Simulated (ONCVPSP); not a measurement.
## Pseudopotential generation for europium: ONCV, PBE, scalar-relativistic.

* Element: europium (Eu)
* Generator: ONCVPSP 4.0.1
* Type: optimised norm-conserving Vanderbilt (ONCV)
* Functional: PBE
* Relativity: scalar-relativistic
* Frozen core: [Xe]
* Valence charge: 9
* Reference configuration: 4f7 5d0.5 6s1.5
* Partial waves: 6s: rc 3.45 bohr, ncon 3, nbas 6, qcut 2 1/bohr, 1 projector; p scattering state at 0.02 Ha: rc 3.05 bohr, ncon 4, nbas 8, qcut 2.9 1/bohr, 2 projectors, debl 1.4 Ha; 5d: rc 2.65 bohr, ncon 4, nbas 8, qcut 4.1 1/bohr, 2 projectors, debl 2.8 Ha; 4f: rc 1.40 bohr, ncon 3, nbas 7, qcut 13 1/bohr, 1 projector
* Local potential: polynomial inside 1.35 bohr (lpopt 5, dvloc0 4 Ha)
* Core correction: none

**Question.** Does this generation succeed?

**Answer.** No. ONCVPSP 4.0.1 stopped with "sratom123: lschfb convergence ERROR n,l,iter= 4 3 4": the all-electron bound-state solver failed for one shell.

Time and hardware: the ONCVPSP run behind this lasted 0.07 s of wall time on one thread (processor not recorded).
